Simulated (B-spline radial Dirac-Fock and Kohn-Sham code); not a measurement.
# X-ray scattering factor of Tm⁺

System: the Tm⁺ ion, configuration [Xe] 4f13 6s1, inside a Watson sphere of charge -1 and radius 2.7 Å (a model of the Madelung potential; inside it an electron's potential energy is raised by 5.3 eV).

Input file task.json (cfg lists n, l and occupation; rrms is the nuclear radius in fm):

```json
{"items": [{
  "Z": 69,
  "q": 1,
  "cfg": [[1, 0, 2], [2, 0, 2], [2, 1, 6], [3, 0, 2], [3, 1, 6], [3, 2, 10], [4, 0, 2], [4, 1, 6], [4, 2, 10], [4, 3, 13], [5, 0, 2], [5, 1, 6], [6, 0, 1]],
  "A": 169,
  "rrms": 5.2256,
  "watson": [-1, 2.7],
  "do": ["scatter"],
  "s": [0.0, 0.05, 0.1, 0.15, 0.2, 0.25, 0.3, 0.35, 0.4, 0.45, 0.5, 0.6, 0.7, 0.8, 0.9, 1.0, 1.1, 1.2, 1.4, 1.6, 1.8, 2.0, 2.5, 3.0, 3.5, 4.0, 5.0, 6.0],
  "pz": [0, 0.1, 0.2, 0.3, 0.4, 0.5, 0.6, 0.8, 1.0, 1.2, 1.4, 1.6, 1.8, 2.0, 2.5, 3.0, 4.0, 5.0, 7.0, 10.0, 15.0, 20.0, 30.0, 40.0, 60.0, 100.0],
  "hv_scatter": [1000, 5000, 8047.8, 10000, 17479.3, 200000, 500000, 1000000]
}]}
```

Run with: `python xray_run.py task.json out`

Model: configuration-average Dirac-Fock orbitals. Program: a B-spline atomic structure program. f₀ is the Fourier transform of the spherical electron density, S the Waller-Hartree incoherent function, and s = sin θ/λ.

| s (Å⁻¹) | f₀ | S |
| --- | --- | --- |
| 0 | 68.000 | 0.000 |
| 0.05 | 67.059 | 1.207 |
| 0.1 | 64.725 | 3.584 |
| 0.15 | 61.703 | 6.193 |
| 0.2 | 58.343 | 8.828 |
| 0.25 | 54.845 | 11.310 |
| 0.3 | 51.384 | 13.616 |
| 0.35 | 48.092 | 15.779 |
| 0.4 | 45.037 | 17.805 |
| 0.45 | 42.239 | 19.685 |
| 0.5 | 39.682 | 21.422 |
| 0.6 | 35.186 | 24.541 |
| 0.7 | 31.359 | 27.331 |
| 0.8 | 28.086 | 29.886 |
| 0.9 | 25.310 | 32.245 |
| 1 | 22.993 | 34.435 |
| 1.1 | 21.087 | 36.485 |
| 1.2 | 19.533 | 38.413 |
| 1.4 | 17.213 | 41.908 |
| 1.6 | 15.533 | 44.887 |
| 1.8 | 14.137 | 47.350 |
| 2 | 12.845 | 49.372 |
| 2.5 | 9.873 | 53.128 |
| 3 | 7.579 | 55.814 |
| 3.5 | 6.121 | 57.881 |
| 4 | 5.266 | 59.521 |
| 5 | 4.287 | 61.927 |
| 6 | 3.495 | 63.554 |

f₀ starts at the number of electrons, 68, and has fallen to half at s ≈ 0.63 Å⁻¹. The sum of ⟨r²⟩ over the electrons is 54.14 bohr².

Values without a named source are computed, but for edge energies of neutral atoms, which are taken from tables.
